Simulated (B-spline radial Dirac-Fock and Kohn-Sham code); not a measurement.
These are calculated numbers from an atomic code on a B-spline grid; the model is ΔSCF Dirac-Fock with Breit, self-energy and vacuum polarisation, finite nucleus, configuration average. Free neutral atoms.

Q: Order these X-ray lines by photon energy, lowest first.
A. Yb Kβ3
B. Cm Kα2
C. At Kβ2''
D. W Kβ2''
E. Er Kβ1
F. Re Kβ2'

A: E (55667.5 eV), A (59151.1 eV), D (69022.6 eV), F (71220.5 eV), C (94813.6 eV), B (104577.4 eV).
